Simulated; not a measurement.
## What each rung costs, and what it gives

Saddle point of C₃H₁₁In, closed shell (C₃H₉In ([CH3][In]([CH3])[CH3]) + H₂ → C₂H₇In ([CH3][InH][CH3]) + CH₄; bonds formed: In1–H6, C2–H5; bonds broken: In1–C2, H5–H6), PBE0-D4/def2-TZVP structure:

```tsv
atom	x (Å)	y (Å)	z (Å)
In1	-0.4217	0.1287	-0.3217
C2	1.5174	-0.1998	1.1236
C3	0.2642	-0.3927	-2.2755
C4	-2.1056	0.0443	0.9885
H5	0.9568	1.0854	0.5522
H6	0.4565	1.8739	0.0872
H7	2.5191	-0.0491	0.7149
H8	1.3405	-1.2807	1.1468
H9	1.4854	0.1499	2.1581
H10	0.3794	-1.4742	-2.3558
H11	-0.4373	-0.0575	-3.0391
H12	1.2307	0.0806	-2.4468
H13	-2.9654	0.5503	0.5495
H14	-1.8447	0.5339	1.9267
H15	-2.3755	-0.9928	1.1914
```

Barriers are electronic and count from the start structure reached by relaxing down the imaginary mode.

Program: an electronic-structure code. Basis: as named in each row. Cores are frozen in the correlated methods. Filled d shells of the heavier atoms are correlated. Core potentials replace the inner electrons of the atoms past krypton. The def2 sets are not built for correlating such inner shells, so the correlated values are less sure here. B3LYP uses VWN-RPA correlation. Extrapolation: Hartree–Fock as exp(−7.88 √X), correlation as X^−2.97.

Times are rough, for one single point on 8 threads of a shared host (Arm Neoverse V2).

The estimate by CCSD(T) at an estimated basis limit (MP2 extrapolated from triple and quadruple zeta, plus CCSD(T) − MP2 in triple zeta) is 145.0 kJ/mol.

```json
{"method": "SPW92", "basis": "def2-SVP", "time (s)": "under 1", "barrier (kJ/mol)": "81.7", "method less estimate": "-63.3"}
{"method": "PBE-D4", "basis": "def2-SVP", "time (s)": "under 1", "barrier (kJ/mol)": "112.5", "method less estimate": "-32.4"}
{"method": "PBE0-D4", "basis": "def2-SVP", "time (s)": "under 1", "barrier (kJ/mol)": "125.9", "method less estimate": "-19.0"}
{"method": "SPW92", "basis": "def2-TZVPP", "time (s)": "1", "barrier (kJ/mol)": "86.7", "method less estimate": "-58.3"}
{"method": "PBE-D4", "basis": "def2-TZVPP", "time (s)": "2", "barrier (kJ/mol)": "118.7", "method less estimate": "-26.3"}
{"method": "BLYP-D4", "basis": "def2-TZVPP", "time (s)": "2", "barrier (kJ/mol)": "134.2", "method less estimate": "-10.8"}
{"method": "B3LYP-D4", "basis": "def2-TZVPP", "time (s)": "2", "barrier (kJ/mol)": "141.3", "method less estimate": "-3.7"}
{"method": "BHLYP-D4", "basis": "def2-TZVPP", "time (s)": "2", "barrier (kJ/mol)": "155.1", "method less estimate": "10.1"}
{"method": "PBE0-D4", "basis": "def2-TZVPP", "time (s)": "2", "barrier (kJ/mol)": "129.8", "method less estimate": "-15.2"}
{"method": "CAM-B3LYP-D4", "basis": "def2-TZVPP", "time (s)": "2", "barrier (kJ/mol)": "144.8", "method less estimate": "-0.2"}
{"method": "wB97M-V", "basis": "def2-SVP", "time (s)": "3", "barrier (kJ/mol)": "139.1", "method less estimate": "-5.9"}
{"method": "r2SCAN-D4", "basis": "def2-TZVPP", "time (s)": "3", "barrier (kJ/mol)": "124.6", "method less estimate": "-20.3"}
{"method": "r2SCAN0-D4", "basis": "def2-TZVPP", "time (s)": "3", "barrier (kJ/mol)": "134.3", "method less estimate": "-10.7"}
{"method": "PBE-QIDH", "basis": "def2-TZVPP", "time (s)": "4", "barrier (kJ/mol)": "141.9", "method less estimate": "-3.1"}
{"method": "B2PLYP", "basis": "def2-TZVPP", "time (s)": "5", "barrier (kJ/mol)": "147.2", "method less estimate": "2.3"}
{"method": "wB97X-V", "basis": "def2-TZVPP", "time (s)": "6", "barrier (kJ/mol)": "149.1", "method less estimate": "4.2"}
{"method": "RPA on PBE", "basis": "def2-TZVPP", "time (s)": "6", "barrier (kJ/mol)": "149.0", "method less estimate": "4.1"}
{"method": "B97M-V", "basis": "def2-TZVPP", "time (s)": "6", "barrier (kJ/mol)": "122.7", "method less estimate": "-22.3"}
{"method": "wB97M-V", "basis": "def2-TZVPP", "time (s)": "6", "barrier (kJ/mol)": "146.8", "method less estimate": "1.8"}
{"method": "CCSD(T)", "basis": "def2-SVP", "time (s)": "7", "barrier (kJ/mol)": "152.4", "method less estimate": "7.4"}
{"method": "MP2", "basis": "def2-QZVPP", "time (s)": "19", "barrier (kJ/mol)": "146.4", "method less estimate": "1.5"}
{"method": "CCSD(T)", "basis": "def2-TZVPP", "time (s)": "230", "barrier (kJ/mol)": "149.2", "method less estimate": "4.2"}
```

All methods are single points on the PBE0-D4 structures.

T1 diagnostic: at most 0.013.

Labels in which every atom is bracketed show which atoms are joined, not bond orders.
